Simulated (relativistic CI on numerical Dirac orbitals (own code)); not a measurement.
**Energy levels of Ds³²⁺**

Computed by Dirac-Coulomb-Breit CI, separate exchange-only KLI orbitals for each configuration, QED by a radiative potential, unscaled Slater integrals (own radial code, finite nucleus).

Configuration list (outside the closed core [Kr] 4d10 4f14): 5s2.5p6.5d10, 5s2.5p6.5d9.5f, 5s2.5p6.5d9.6s, 5s2.5p6.5d9.5g, 5s2.5p5.5d10.5f, 5s2.5p6.5d9.6p, 5s2.5p5.5d10.5g, 5s.5p6.5d10.5f, 5s2.5p6.5d9.6d, 5s2.5p5.5d10.6s, 5s.5p6.5d10.5g, 5s2.5p6.5d9.6f, 5s2.5p6.5d9.7s, 5s2.5p5.5d10.6p, 5s2.5p6.5d9.7p, 5s2.5p6.5d9.6g, 5s2.5p6.5d9.7d, 5p6.5d10.5f2, 5p6.5d9.5f3, 5p6.5d9.5f2.6s, 5p6.5d9.5f2.5g, 5p5.5d10.5f3, 5p6.5d9.5f2.6p, 5p5.5d10.5f2.5g. Double excitations out of closed p, d and f shells are left out; levels of such configurations are missing from the list, as are those of other unlisted configurations, and high levels can miss mixing partners. These lack a partner that the ground configuration has and come out too high: 5s2.5p6.5d9.6d, 5s2.5p5.5d10.6s, 5s2.5p6.5d9.6f, 5s2.5p6.5d9.7s, 5s2.5p5.5d10.6p.

```
No.   Configuration  Term  J  E (cm⁻¹)    %  Next component (%)  Lifetime (s)         jj configuration (%)
  1    5s2.5p6.5d10    1S  0         0  100                                                   closed (100)
  2  5s2.5p6.5d9.5f   3P°  0   1512067  100                                            5d5/2^5 5f5/2 (100)
  3  5s2.5p6.5d9.5f   3P°  1   1532808   75              25 3D°      2.16e-05           5d5/2^5 5f5/2 (92)
  4  5s2.5p6.5d9.5f   3H°  5   1558176   56              40 1H°                        5d5/2^5 5f5/2 (100)
  5  5s2.5p6.5d9.5f   3D°  2   1562114   53              23 3F°      2.13e-04           5d5/2^5 5f5/2 (96)
  6  5s2.5p6.5d9.5f   3F°  3   1579837   57              20 3D°      4.75e-03           5d5/2^5 5f5/2 (96)
  7  5s2.5p6.5d9.5f   3G°  4   1583782   49              24 1G°      1.11e-02           5d5/2^5 5f5/2 (99)
  8  5s2.5p6.5d9.5f   3H°  6   1608902  100                          6.12e-04          5d5/2^5 5f7/2 (100)
  9  5s2.5p6.5d9.5f   1D°  2   1617362   51              30 3P°      8.90e-06           5d5/2^5 5f7/2 (95)
 10  5s2.5p6.5d9.5f   3F°  4   1641422   65              31 1G°      3.32e-04           5d5/2^5 5f7/2 (99)
 11  5s2.5p6.5d9.5f   3G°  5   1653463   81              18 1H°      2.25e-04          5d5/2^5 5f7/2 (100)
 12  5s2.5p6.5d9.5f   3D°  3   1661120   45              44 1F°      1.05e-04           5d5/2^5 5f7/2 (95)
 13  5s2.5p6.5d9.5f   3D°  1   1708507   70              23 3P°      2.20e-12           5d5/2^5 5f7/2 (59)
 14  5s2.5p6.5d9.6s    3D  3   1775750  100                          1.21e-06             5d5/2^5 6s (100)
 15  5s2.5p6.5d9.6s    1D  2   1787223   56               44 3D      1.95e-08             5d5/2^5 6s (100)
 16  5s2.5p6.5d9.5f   3H°  4   1814925   81              15 1G°      3.70e-06   5d3/2^3 5d5/2^6 5f5/2 (99)
 17  5s2.5p6.5d9.5f   3F°  2   1828013   45              43 1D°      3.38e-06   5d3/2^3 5d5/2^6 5f5/2 (95)
 18  5s2.5p6.5d9.5f   3G°  3   1862244   71              24 1F°      3.21e-06   5d3/2^3 5d5/2^6 5f5/2 (97)
 19  5s2.5p6.5d9.5f   3D°  2   1871131   45              38 3P°      3.29e-06   5d3/2^3 5d5/2^6 5f7/2 (95)
 20  5s2.5p6.5d9.5f   3H°  5   1890796   43              42 1H°      3.18e-06  5d3/2^3 5d5/2^6 5f7/2 (100)
 21  5s2.5p6.5d9.5f   3F°  3   1909467   37              35 3D°      1.94e-06   5d3/2^3 5d5/2^6 5f7/2 (97)
 22  5s2.5p6.5d9.5f   3G°  4   1913987   47              29 1G°      3.25e-06   5d3/2^3 5d5/2^6 5f7/2 (99)
 23  5s2.5p6.5d9.6s    3D  1   2040619  100                          1.54e-07     5d3/2^3 5d5/2^6 6s (100)
 24  5s2.5p6.5d9.6s    3D  2   2048634   56               44 1D      1.44e-08     5d3/2^3 5d5/2^6 6s (100)
 25  5s2.5p6.5d9.5f   1P°  1   2108251   92               5 3D°      9.66e-14   5d3/2^3 5d5/2^6 5f5/2 (65)
 26  5s2.5p6.5d9.6p   3P°  2   2177072   51              33 3D°      3.83e-11          5d5/2^5 6p1/2 (100)
 27  5s2.5p6.5d9.6p   3F°  3   2185159   45              33 1F°      3.60e-11          5d5/2^5 6p1/2 (100)
 28  5s2.5p6.5d9.6p   3F°  2   2444551   76              18 1D°      3.64e-11  5d3/2^3 5d5/2^6 6p1/2 (100)
 29  5s2.5p6.5d9.6p   3D°  1   2466952   48              32 1P°      3.54e-13   5d3/2^3 5d5/2^6 6p1/2 (99)
 30  5s2.5p6.5d9.6p   3F°  4   2833272  100                          2.10e-12          5d5/2^5 6p3/2 (100)
```

Energies count from the lowest computed level; ° marks odd parity; lifetimes are radiative, by E1, M1, E2, M2, E3 decay to levels of this space only; some are left blank where a channel outside the calculation adds to the decay or the decay crosses a small, uncertain gap. Filled j subshells are mostly left out of the jj labels.

The mean weight of the leading LS term, summed over parents, in these 30 levels is 67 %, and that of the leading jj configuration (from the same eigenvectors) 96 %, so jj coupling describes them better and the LS labels are nominal.

At this charge energies of transitions that change n are usually good to better than 1 %, and those within a shell (Δn = 0) to a few per cent.

LS names give the leading component of a level, which can be under half, so a name can repeat, a term be missing and a line seem to break the LS rules.

The run behind this took 5.3 s (wall time) on one thread of Arm Neoverse V1. The host was shared with other jobs.
